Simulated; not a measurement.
At V, configuration [Hg] 6p1.

Calculated with a radial shooting solver on a logarithmic mesh with Libxc functionals: Dirac Kohn-Sham, PBE, spin-unpolarised, spherical densities, point nucleus; open shells are shared between the two j in proportion to 2j + 1.

Energy parts (eV):
part                       energy
total                  -623797.87
kinetic                 736837.11
electron-nucleus      -1584201.63
Hartree                 234842.96
exchange-correlation    -11276.31

Orbitals (lengths in bohr, moments of r in powers of bohr):
orbital      occ.  eigenvalue (eV)      <r>      <r^2>
1s1/2           2        -95801.44  0.01528  0.0003248
2s1/2           2        -17385.55  0.06355   0.004850
2p1/2           2        -16717.17  0.05196   0.003395
2p3/2           4        -14116.36  0.06126   0.004571
3s1/2           2        -4273.240   0.1652    0.03139
3p1/2           2        -3971.322   0.1559    0.02843
3p3/2           4        -3384.988   0.1728    0.03470
3d3/2           4        -2895.107   0.1498    0.02633
3d5/2           6        -2771.863   0.1548    0.02801
4s1/2           2        -1038.821   0.3630     0.1489
4p1/2           2        -906.4735   0.3632     0.1503
4p3/2           4        -760.0394   0.3982     0.1802
4d3/2           4        -546.0084   0.4000     0.1846
4d5/2           6        -518.7102   0.4110     0.1947
4f5/2           6        -239.8339   0.4148     0.2043
4f7/2           8        -233.3372   0.4207     0.2100
5s1/2           2        -228.0481   0.7889     0.6965
5p1/2           2        -180.7916   0.8341     0.7826
5p3/2           4        -150.9070   0.9188     0.9495
5d3/2           4         -83.5913    1.090      1.356
5d5/2           6         -79.5977    1.123      1.442
6s1/2           2         -57.7886    1.812      3.656
6p1/2    0.333333         -45.4673    2.037      4.632
6p3/2    0.666667         -40.8005    2.231      5.545
7s1/2           0         -24.5181    3.647      14.74
5f5/2           0         -22.5774    2.301      6.283
5f7/2           0         -22.3971    2.331      6.439

The highest occupied level is 6p3/2 at -40.800 eV. The density falls to 0.001 e/bohr^3 at r = 3.48 bohr.

Timing: the run behind this took 0.27 s on one thread (processor not recorded).
